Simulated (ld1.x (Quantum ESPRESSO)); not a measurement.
PBEsol TM dataset for Ra, scalar-relativistic all-electron reference.

Input for ld1.x (Quantum ESPRESSO) 7.5:

```
&input
   title='Ra', zed=88., rel=1, dft='PBESOL', iswitch=3,
   config='[Rn] 6d0 7s1 7p0',
   nld=3, rlderiv=4.30, eminld=-5.0, emaxld=5.0, deld=0.02
 /
 &inputp
   pseudotype=2, tm=.true., lloc=1,
   nlcc=.false.,
   file_pseudopw='Ra.UPF', file_wfcaegen='ae.wfc', file_wfcncgen='nc.wfc', file_beta='beta', file_chi='chi'
 /
3
6S  1  0   2.00   0.00  2.00  2.00  0.0
6D  3  2   0.00   0.00  3.95  3.95  0.0
6P  2  1   6.00   0.00  3.35  3.35  0.0
 &test
   configts(1)='6s2 6p6 6d0 7s1 7p0'
 /
```

Command:

```bash
ld1.x < Ra.in > Ra.out
```

Output (shortened: banner, matrices, multipoles, cross overlaps and the repeated all-electron block are left out):

```
Program LD1 v.7.5
     --------------------------- All-electron run ----------------------------

     Ra
     scalar relativistic calculation

     atomic number is 88.00
     dft =PBESOL   lsd =0 sic =0 latt =0  beta=0.20 tr2=1.0E-14
     Exchange-correlation= PBESOL
                           (   1   4  10   8   0   0   0)
     mesh =1287 r(mesh) =  99.25211 a.u. xmin = -7.00 dx = 0.01250
     1 Ry =  13.60569312 eV, c = 137.03599908

     n l     nl                  e(Ry)          e(Ha)          e(eV)
     1 0     1S 1( 2.00)     -7659.6981     -3829.8491   -104215.5020
     2 0     2S 1( 2.00)     -1408.0368      -704.0184    -19157.3160
     2 1     2P 1( 6.00)     -1186.0110      -593.0055    -16136.5015
     3 0     3S 1( 2.00)      -349.5736      -174.7868     -4756.1912
     3 1     3P 1( 6.00)      -287.2353      -143.6176     -3908.0352
     4 0     4S 1( 2.00)       -86.0547       -43.0274     -1170.8340
     4 1     4P 1( 6.00)       -65.6670       -32.8335      -893.4451
     3 2     3D 1(10.00)      -229.5574      -114.7787     -3123.2872
     5 0     5S 1( 2.00)       -18.2411        -9.1206      -248.1830
     5 1     5P 1( 6.00)       -12.1495        -6.0747      -165.3017
     4 2     4D 1(10.00)       -43.9415       -21.9707      -597.8544
     6 0     6S 1( 2.00)        -2.9934        -1.4967       -40.7271
     5 2     5D 1(10.00)        -5.5061        -2.7530       -74.9142
     4 3     4F 1(14.00)       -20.4541       -10.2270      -278.2919
     6 1     6P 1( 6.00)        -1.6345        -0.8172       -22.2379
     6 2     6D 1( 0.00)        -0.4508        -0.2254        -6.1338
     7 0     7S 1( 1.00)        -0.5669        -0.2834        -7.7127
     7 1     7P 1( 0.00)        -0.3392        -0.1696        -4.6144

     final scf error:  4.9E-16 reached in  26 iterations

     Etot =  -49935.609921 Ry,  -24967.804961 Ha, -679408.584500 eV

     Ekin =   57773.660047 Ry,   28886.830024 Ha,  786050.689196 eV
     Encl = -125615.853767 Ry,  -62807.926883 Ha,-1709090.757735 eV
     Eh   =   18766.296671 Ry,    9383.148335 Ha,  255328.473561 eV
     Exc  =    -859.712873 Ry,    -429.856436 Ha,  -11696.989522 eV

     normalization and overlap integrals

     s(1S/1S) =  1.000000  <r> =   0.0146  <r2> =    0.0003  r(max) =   0.0087
     s(2S/2S) =  1.000000  <r> =   0.0612  <r2> =    0.0044  r(max) =   0.0516
     s(2P/2P) =  1.000000  <r> =   0.0564  <r2> =    0.0039  r(max) =   0.0438
     s(3S/3S) =  1.000000  <r> =   0.1578  <r2> =    0.0285  r(max) =   0.1455
     s(3P/3P) =  1.000000  <r> =   0.1611  <r2> =    0.0301  r(max) =   0.1474
     s(4S/4S) =  1.000000  <r> =   0.3439  <r2> =    0.1334  r(max) =   0.3239
     s(4P/4P) =  1.000000  <r> =   0.3688  <r2> =    0.1544  r(max) =   0.3448
     s(3D/3D) =  1.000000  <r> =   0.1463  <r2> =    0.0250  r(max) =   0.1207
     s(5S/5S) =  1.000000  <r> =   0.7313  <r2> =    0.5978  r(max) =   0.6857
     s(5P/5P) =  1.000000  <r> =   0.8255  <r2> =    0.7653  r(max) =   0.7673
     s(4D/4D) =  1.000000  <r> =   0.3843  <r2> =    0.1701  r(max) =   0.3491
     s(6S/6S) =  1.000000  <r> =   1.6712  <r2> =    3.1232  r(max) =   1.5071
     s(5D/5D) =  1.000000  <r> =   0.9959  <r2> =    1.1301  r(max) =   0.8804
     s(4F/4F) =  1.000000  <r> =   0.3877  <r2> =    0.1772  r(max) =   0.3081
     s(6P/6P) =  1.000000  <r> =   2.0815  <r2> =    4.8819  r(max) =   1.8407
     s(6D/6D) =  1.000000  <r> =   3.5530  <r2> =   14.6823  r(max) =   2.8156
     s(7S/7S) =  1.000000  <r> =   4.2756  <r2> =   20.4443  r(max) =   3.8006
     s(7P/7P) =  1.000000  <r> =   5.6643  <r2> =   35.8812  r(max) =   5.0666

     ------------------------ End of All-electron run ------------------------

     --------------------- Generating NC pseudopotential ---------------------

      Generating local pot.: lloc=1, matching radius rcloc =   3.3500

      Wfc   6S  rcut= 2.009  Using Troullier-Martins method

      Wfc   6D  rcut= 3.946  Using Troullier-Martins method

       Warning: n=2, l=0 expected 1 nodes, found 2
       Setting wfc to zero for this iteration
       (This warning will only be printed once per wavefunction)

     ------------------- End of pseudopotential generation -------------------

     Computing logarithmic derivative in   4.27991

       Warning: n=1, l=0 expected 0 nodes, found 1
       Setting wfc to zero for this iteration
       (This warning will only be printed once per wavefunction)

     Message from routine run_pseudo:
     Warning: convergence not achieved

       Warning: n=3, l=1 expected 1 nodes, found 0
       Setting wfc to zero for this iteration
       (This warning will only be printed once per wavefunction)

     Computing logarithmic derivative in   4.27991
     Computing the partial wave expansion
     R is outside the sphere for l=    0 j= 0.00
       no projector for channel:   1
     R is outside the sphere for l=    2 j= 0.00

     ---------------------- Testing the pseudopotential ----------------------

     Ra
     scalar relativistic calculation

     atomic number is 88.00   valence charge is 10.00
     dft =PBESOL   lsd =0 sic =0 latt =0  beta=0.20 tr2=1.0E-14
     mesh =1287 r(mesh) =  99.25211 xmin = -7.00 dx = 0.01250

     n l     nl             e AE (Ry)        e PS (Ry)    De AE-PS (Ry)
     1 0     6S   1( 2.00)       -2.99339       -2.30813       -0.68526  !
     2 1     6P   1( 6.00)       -1.63446       -1.00478       -0.62968  !
     3 2     6D   1( 0.00)       -0.45083       -0.13525       -0.31558  !
     2 0     7S   1( 1.00)       -0.56687       -0.35238       -0.21449  !
     3 1     7P   1( 0.00)       -0.33915       -0.33915        0.00000

     eps = 2.2E-11  iter =201

     Etot =  -49935.609921 Ry,  -24967.804961 Ha, -679408.584500 eV
     Etotps =   -44.001236 Ry,     -22.000618 Ha,    -598.667315 eV

     Ekin =      11.245313 Ry,       5.622657 Ha,     153.000279 eV
     Encl =     -82.170036 Ry,     -41.085018 Ha,   -1117.980292 eV
     Ehrt =      34.953805 Ry,      17.476902 Ha,     475.570740 eV
     Ecxc =      -6.435154 Ry,      -3.217577 Ha,     -87.554737 eV
     Epseu=      -1.595164 Ry,      -0.797582 Ha,     -21.703306 eV

     ---------------------- End of pseudopotential test ----------------------
```

Generation and configuration tests took about 7.9 s on one core of a shared server CPU.

Transferability test of the new file with ld1.x, input:

```
&input
   title='Ra', zed=88., rel=1, dft='PBESOL', iswitch=2,
   config='[Rn] 6d0 7s1 7p0'
 /
 &test
   file_pseudo='Ra.UPF', nconf=8,
   configts(1)='6s2 6p6 6d0 7s1 7p0',
   configts(2)='6s2 6p6 6d0 7s2 7p0',
   configts(3)='6s2 6p6 6d0 7s0 7p0',
   configts(4)='6s2 6p6 6d0 7s1.5 7p0',
   configts(5)='6s2 6p6 6d0 7s1 7p1',
   configts(6)='6s2 6p5 6d0 7s2 7p0',
   configts(7)='6s2 6p6 6d0.5 7s1.5 7p0',
   configts(8)='6s2 6p6 6d1 7s1 7p0'
 /
```

```bash
ld1.x < Ra.test.in > Ra.test.out
```

Pseudopotential blocks of its output, shortened (energy terms left out; the distinct warnings before each block abridged to one line each):

```
     Warning: convergence not achieved
     Warning: n=1, l=0 expected 0 nodes, found 1
     Warning: n=3, l=1 expected 1 nodes, found 0
     ---------------------- Testing the pseudopotential ----------------------

     n l     nl             e AE (Ry)        e PS (Ry)    De AE-PS (Ry)
     1 0     6S   1( 2.00)       -2.99339       -2.30813       -0.68526  !
     2 1     6P   1( 6.00)       -1.63446       -1.00478       -0.62968  !
     3 2     6D   1( 0.00)       -0.45083       -0.13525       -0.31558  !
     2 0     7S   1( 1.00)       -0.56687       -0.35238       -0.21449  !
     3 1     7P   1( 0.00)       -0.33915       -0.33915        0.00000

     eps = 3.6E-12  iter =201

     Etot =  -49935.609922 Ry,  -24967.804961 Ha, -679408.584502 eV
     Etotps =   -44.001236 Ry,     -22.000618 Ha,    -598.667315 eV

     ---------------------- End of pseudopotential test ----------------------

          BEWARE! Errors in PS-KS equations
     ---------------------- Testing the pseudopotential ----------------------

     n l     nl             e AE (Ry)        e PS (Ry)    De AE-PS (Ry)
     1 0     6S   1( 2.00)       -2.57456       -1.87430       -0.70025  !
     2 1     6P   1( 6.00)       -1.22035       -0.58177       -0.63858  !
     3 2     6D   1( 0.00)       -0.09752       -0.02926       -0.06826  !
     2 0     7S   1( 2.00)       -0.24305       -0.00000       -0.24305  !
     3 1     7P   1( 0.00)       -0.07270       -0.02181       -0.05089  !

     eps = 9.5E-15  iter =163

     Etot =  -49936.012039 Ry,  -24968.006020 Ha, -679414.055595 eV
     Etotps =   -44.198885 Ry,     -22.099442 Ha,    -601.356460 eV
     dEtot_ae =      -0.402118 Ry
     dEtot_ps =      -0.197649 Ry,   Delta E=      -0.204469 Ry

     ---------------------- End of pseudopotential test ----------------------

          Warning: convergence not achieved
     ---------------------- Testing the pseudopotential ----------------------

     n l     nl             e AE (Ry)        e PS (Ry)    De AE-PS (Ry)
     1 0     6S   1( 2.00)       -3.47846       -2.99340       -0.48507  !
     2 1     6P   1( 6.00)       -2.10940       -1.63446       -0.47494  !
     3 2     6D   1( 0.00)       -0.85377       -0.45083       -0.40294  !
     2 0     7S   1( 0.00)       -0.91661       -0.98555        0.06894  !
     3 1     7P   1( 0.00)       -0.62460       -0.62460        0.00000

     eps = 9.5E-12  iter =201

     Etot =  -49934.869403 Ry,  -24967.434702 Ha, -679398.509240 eV
     Etotps =   -43.344492 Ry,     -21.672246 Ha,    -589.731856 eV
     dEtot_ae =       0.740518 Ry
     dEtot_ps =       0.656744 Ry,   Delta E=       0.083774 Ry

     ---------------------- End of pseudopotential test ----------------------

          Warning: convergence not achieved
     ---------------------- Testing the pseudopotential ----------------------

     n l     nl             e AE (Ry)        e PS (Ry)    De AE-PS (Ry)
     1 0     6S   1( 2.00)       -2.77457       -2.07129       -0.70328  !
     2 1     6P   1( 6.00)       -1.41851       -0.77687       -0.64165  !
     3 2     6D   1( 0.00)       -0.26673       -0.08002       -0.18671  !
     2 0     7S   1( 1.50)       -0.40081       -0.14403       -0.25678  !
     3 1     7P   1( 0.00)       -0.20120       -0.20120        0.00000

     eps = 2.8E-12  iter =201

     Etot =  -49935.851536 Ry,  -24967.925768 Ha, -679411.871838 eV
     Etotps =   -44.122737 Ry,     -22.061368 Ha,    -600.320417 eV
     dEtot_ae =      -0.241615 Ry
     dEtot_ps =      -0.121501 Ry,   Delta E=      -0.120114 Ry

     ---------------------- End of pseudopotential test ----------------------

          Warning: convergence not achieved
     ---------------------- Testing the pseudopotential ----------------------

     n l     nl             e AE (Ry)        e PS (Ry)    De AE-PS (Ry)
     1 0     6S   1( 2.00)       -2.67754       -2.30813       -0.36941  !
     2 1     6P   1( 6.00)       -1.31958       -1.00478       -0.31481  !
     3 2     6D   1( 0.00)       -0.16288       -0.04887       -0.11402  !
     2 0     7S   1( 1.00)       -0.29681       -0.35238        0.05558  !
     3 1     7P   1( 1.00)       -0.11866       -0.11866        0.00000

     eps = 5.9E-12  iter =201

     Etot =  -49935.837818 Ry,  -24967.918909 Ha, -679411.685193 eV
     Etotps =   -44.119898 Ry,     -22.059949 Ha,    -600.281797 eV
     dEtot_ae =      -0.227897 Ry
     dEtot_ps =      -0.118662 Ry,   Delta E=      -0.109234 Ry

     ---------------------- End of pseudopotential test ----------------------

          Warning: n=2, l=0 expected 1 nodes, found 2
     ---------------------- Testing the pseudopotential ----------------------

     n l     nl             e AE (Ry)        e PS (Ry)    De AE-PS (Ry)
     1 0     6S   1( 2.00)       -3.26033       -2.40628       -0.85405  !
     2 1     6P   1( 5.00)       -1.85876       -1.10067       -0.75809  !
     3 2     6D   1( 0.00)       -0.58257       -0.17477       -0.40780  !
     2 0     7S   1( 2.00)       -0.66544       -0.38556       -0.27988  !
     3 1     7P   1( 0.00)       -0.40047       -0.40047        0.00000

     eps = 4.9E-15  iter = 21

     Etot =  -49934.480669 Ry,  -24967.240334 Ha, -679393.220237 eV
     Etotps =   -43.317033 Ry,     -21.658516 Ha,    -589.358252 eV
     dEtot_ae =       1.129253 Ry
     dEtot_ps =       0.684204 Ry,   Delta E=       0.445049 Ry

     ---------------------- End of pseudopotential test ----------------------

          Warning: convergence not achieved
     ---------------------- Testing the pseudopotential ----------------------

     n l     nl             e AE (Ry)        e PS (Ry)    De AE-PS (Ry)
     1 0     6S   1( 2.00)       -2.55500       -1.90397       -0.65102  !
     2 1     6P   1( 6.00)       -1.20325       -0.60453       -0.59871  !
     3 2     6D   1( 0.50)       -0.08922       -0.00000       -0.08922  !
     2 0     7S   1( 1.50)       -0.23601       -0.00000       -0.23601  !
     3 1     7P   1( 0.00)       -0.07079       -0.07079        0.00000

     eps = 2.2E-11  iter =201

     Etot =  -49935.939031 Ry,  -24967.969516 Ha, -679413.062271 eV
     Etotps =   -44.161430 Ry,     -22.080715 Ha,    -600.846858 eV
     dEtot_ae =      -0.329110 Ry
     dEtot_ps =      -0.160193 Ry,   Delta E=      -0.168917 Ry

     ---------------------- End of pseudopotential test ----------------------

          Warning: convergence not achieved
     ---------------------- Testing the pseudopotential ----------------------

     n l     nl             e AE (Ry)        e PS (Ry)    De AE-PS (Ry)
     1 0     6S   1( 2.00)       -2.53939       -1.93741       -0.60198  !
     2 1     6P   1( 6.00)       -1.18978       -0.62862       -0.56116  !
     3 2     6D   1( 1.00)       -0.08314       -0.00000       -0.08314  !
     2 0     7S   1( 1.00)       -0.23064       -0.02222       -0.20842  !
     3 1     7P   1( 0.00)       -0.07016       -0.07016        0.00000

     eps = 1.5E-11  iter =201

     Etot =  -49935.865549 Ry,  -24967.932775 Ha, -679412.062493 eV
     Etotps =   -44.147363 Ry,     -22.073681 Ha,    -600.655471 eV
     dEtot_ae =      -0.255628 Ry
     dEtot_ps =      -0.146127 Ry,   Delta E=      -0.109501 Ry

     ---------------------- End of pseudopotential test ----------------------
```
